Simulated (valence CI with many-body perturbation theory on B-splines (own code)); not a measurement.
## Bk82+: calculated level list

Level of theory: relativistic CI+MBPT: five valence electrons over a frozen Dirac-Fock core [Ne], a basis of 11 s, 11 p, 10 d, 8 f, 5 g, 2 h functions for each j, with the one-electron correlation potential Σ1 (screened to all orders), the two-electron term Σ2, the three-electron term Σ3, Breit, model QED; selected single and double excitations, second order for the rest, scaled by the run's own slope (own B-spline code, finite nucleus).

The last digits are not significant, and no measured levels were compared; by estimate large intervals hold to a few tenths of a per cent, small ones and those within an open d or f shell to about a per cent. Among the levels kept, up to 3400 cm⁻¹ of a level comes from second order outside the variational space, and about a tenth of that is noise between levels of different J, which matters for small intervals.

Levels 91 to 135 of 175, with energies above the lowest level, (3s^2 3p1/2^2 3p3/2) J=3/2. "Leading %" is the weight of the configuration and term that name the level; weights of strongly mixed levels are sums over their largest components and can fall short. In the jj column 3d3/2^4 stands for four electrons in 3d with j = 3/2.

```
No.  Configuration  Term     J  E (Ry)  Leading %                     Leading jj       g     Second component
 91      3s.3p3.3d   2F°   7/2  244.44         29  3s 3p1/2 3p3/2^2 3d3/2 (84 %)   1.166   17 % 3s.3p3.3d 4F°
 92     3s2.3p2.3d    2P   1/2  244.48         63      3s^2 3p3/2^2 3d5/2 (98 %)   1.070   22 % 3s2.3p2.3d 2S
 93      3s.3p3.3d   4D°   5/2  244.72         24  3s 3p1/2 3p3/2^2 3d3/2 (94 %)   1.263   19 % 3s.3p3.3d 4P°
 94      3s.3p3.3d   4D°   1/2  244.74         46  3s 3p1/2 3p3/2^2 3d3/2 (79 %)   0.521  13 % 3s2.3p.3d2 4D°
 95      3s.3p3.3d   4F°   3/2  245.83         33  3s 3p1/2 3p3/2^2 3d3/2 (91 %)   0.943   14 % 3s.3p3.3d 2D°
 96      3s.3p3.3d   2G°   7/2  246.13         56  3s 3p1/2 3p3/2^2 3d3/2 (96 %)   1.042   12 % 3s.3p3.3d 4D°
 97      3s.3p3.3d   4P°   3/2  246.14         24  3s 3p1/2 3p3/2^2 3d3/2 (86 %)   1.294   22 % 3s.3p3.3d 4D°
 98      3s.3p3.3d   2F°   5/2  246.22         28  3s 3p1/2 3p3/2^2 3d3/2 (98 %)   1.047   19 % 3s.3p3.3d 2D°
 99     3s2.3p2.3d    2D   5/2  246.46         73      3s^2 3p3/2^2 3d5/2 (99 %)   1.189   18 % 3s2.3p2.3d 4D
100      3s.3p3.3d   2F°   5/2  246.52         34  3s 3p1/2 3p3/2^2 3d3/2 (93 %)   0.999   12 % 3s.3p3.3d 4G°
101     3s2.3p2.3d    2P   3/2  247.46         45      3s^2 3p3/2^2 3d5/2 (98 %)   1.192   24 % 3s2.3p2.3d 2D
102     3s2.3p2.3d    2D   5/2  247.96         51      3s^2 3p3/2^2 3d5/2 (97 %)   1.190   22 % 3s2.3p2.3d 4P
103      3s.3p3.3d   2D°   5/2  248.12         12  3s 3p1/2 3p3/2^2 3d3/2 (67 %)   1.007   11 % 3s.3p3.3d 4D°
104      3s.3p3.3d   4D°   3/2  248.49         19  3s 3p1/2 3p3/2^2 3d3/2 (74 %)   1.199   15 % 3s.3p3.3d 2P°
105      3s.3p3.3d   4D°   1/2  248.84         52  3s 3p1/2 3p3/2^2 3d3/2 (92 %)   0.376   34 % 3s.3p3.3d 2P°
106            3p5   2P°   3/2  249.01         17  3s 3p1/2 3p3/2^2 3d3/2 (43 %)   1.044  12 % 3s2.3p.3d2 4D°
107      3s.3p3.3d   2P°   1/2  249.30         28  3s 3p1/2 3p3/2^2 3d3/2 (83 %)   1.176   16 % 3s.3p3.3d 2S°
108     3s2.3p.3d2   2G°   7/2  251.60         30      3s^2 3p3/2 3d3/2^2 (82 %)   1.015  22 % 3s2.3p.3d2 2F°
109     3s2.3p.3d2   4F°   5/2  252.77         18      3s^2 3p3/2 3d3/2^2 (55 %)   0.998   13 % 3s.3p3.3d 2F°
110     3s2.3p.3d2   4D°   1/2  252.96         39      3s^2 3p3/2 3d3/2^2 (56 %)   0.481  15 % 3s2.3p.3d2 2P°
111     3s2.3p.3d2   4D°   3/2  253.44         14      3s^2 3p3/2 3d3/2^2 (55 %)   1.042  13 % 3s2.3p.3d2 4F°
112     3s2.3p.3d2   2P°   3/2  255.13         21      3s^2 3p3/2 3d3/2^2 (60 %)   1.271   12 % 3s.3p3.3d 2D°
113      3s.3p3.3d   6D°   9/2  260.16         46  3s 3p1/2 3p3/2^2 3d5/2 (97 %)   1.351   25 % 3s.3p3.3d 4G°
114      3s.3p3.3d   4D°   7/2  260.58         45  3s 3p1/2 3p3/2^2 3d5/2 (96 %)   1.363   24 % 3s.3p3.3d 6D°
115     3s.3p2.3d2    6F   3/2  262.58         16  3s 3p1/2 3p3/2 3d3/2^2 (74 %)   0.914   11 % 3s.3p2.3d2 6G
116      3s.3p3.3d   4G°  11/2  262.66         97  3s 3p1/2 3p3/2^2 3d5/2 (97 %)   1.245                     
117      3s.3p3.3d   4F°   9/2  262.82         60  3s 3p1/2 3p3/2^2 3d5/2 (96 %)   1.239   30 % 3s.3p3.3d 2G°
118      3s.3p3.3d   4D°   1/2  262.90         40  3s 3p1/2 3p3/2^2 3d5/2 (90 %)   0.941   23 % 3s.3p3.3d 2P°
119     3s.3p2.3d2    6F   1/2  263.61         48  3s 3p1/2 3p3/2 3d3/2^2 (92 %)  -0.017   28 % 3s.3p2.3d2 4D
120     3s.3p2.3d2    6G   5/2  263.93         23  3s 3p1/2 3p3/2 3d3/2^2 (87 %)   1.002   11 % 3s.3p2.3d2 4F
121      3s.3p3.3d   4D°   5/2  264.21         36  3s 3p1/2 3p3/2^2 3d5/2 (93 %)   1.335   15 % 3s.3p3.3d 4P°
122      3s.3p3.3d   4D°   3/2  264.88         35  3s 3p1/2 3p3/2^2 3d5/2 (96 %)   1.198   22 % 3s.3p3.3d 2D°
123      3s.3p3.3d   2S°   1/2  264.91         44  3s 3p1/2 3p3/2^2 3d5/2 (94 %)   1.496   32 % 3s.3p3.3d 2P°
124      3s.3p3.3d   2F°   7/2  265.02         48  3s 3p1/2 3p3/2^2 3d5/2 (83 %)   1.121   14 % 3s.3p3.3d 4D°
125      3s.3p3.3d   4D°   5/2  265.07         29  3s 3p1/2 3p3/2^2 3d5/2 (85 %)   1.305   20 % 3s.3p3.3d 4P°
126     3s.3p2.3d2    4G   7/2  265.28         22  3s 3p1/2 3p3/2 3d3/2^2 (97 %)   1.027   20 % 3s.3p2.3d2 6G
127      3s.3p3.3d   2P°   3/2  265.79         45  3s 3p1/2 3p3/2^2 3d5/2 (81 %)   1.357   17 % 3s.3p3.3d 4S°
128      3s.3p3.3d   2G°   9/2  265.85         50  3s 3p1/2 3p3/2^2 3d5/2 (62 %)   1.129  16 % 3s2.3p.3d2 4G°
129      3s.3p3.3d   4D°   7/2  265.94         20  3s 3p1/2 3p3/2^2 3d5/2 (75 %)   1.217   12 % 3s.3p3.3d 2G°
130         3p4.3d    4D   3/2  265.94         14  3s 3p1/2 3p3/2 3d3/2^2 (53 %)   1.049   12 % 3s.3p2.3d2 6F
131      3s.3p3.3d   4D°   5/2  266.27         26  3s 3p1/2 3p3/2^2 3d5/2 (75 %)   1.183   20 % 3s.3p3.3d 2D°
132         3p4.3d    2F   7/2  266.35         23   3p1/2^2 3p3/2^2 3d3/2 (68 %)   1.073       21 % 3p4.3d 2G
133         3p4.3d    4P   1/2  266.55         35   3p1/2^2 3p3/2^2 3d3/2 (66 %)   1.545       14 % 3p4.3d 2P
134     3s.3p2.3d2    2G   9/2  266.64         27  3s 3p1/2 3p3/2 3d3/2^2 (98 %)   1.088   18 % 3s.3p2.3d2 2H
135         3p4.3d    4D   5/2  267.03         23   3p1/2^2 3p3/2^2 3d3/2 (70 %)   1.075       17 % 3p4.3d 2F
```

Timing: the calculation behind this took 3.5 min of wall time on one thread of Intel Xeon Platinum 8259CL (Skylake/Cascade Lake). The host was shared with other jobs.
